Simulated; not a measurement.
The gradient vanishes at this geometry of [Cl4HSi2]+.

```xyz
7

Cl    -2.5515     1.5289     0.0000
Si    -1.3399    -0.0616     0.0000
Si     1.1246     0.0022     0.0000
Cl     3.1510    -0.1515     0.0000
Cl     0.7598    -2.0783     0.0000
Cl     1.0172     2.0712     0.0000
H     -2.1611    -1.3108     0.0000
```
Charge +1, spin multiplicity 1.

Task: Minimum or saddle, according to PBE/def2-TZVP, restricted as run?

Result: Saddle of order 2, 132i, 60i cm⁻¹. Vibrational wavenumbers (cm⁻¹): 132i, 60i, 96, 138, 205, 232, 238, 268, 350, 380, 560, 581, 623, 751, 2168. The lowest imaginary mode moves mainly H7, Si2, Cl5. Stepping along it and relaxing lowers the energy by 50.8 kcal/mol: it rearranges (formed Si2–Cl5), SMILES Cl[Si@@H]1[Cl+][Si]1(Cl)Cl, and the point group is then C1 (minimum).
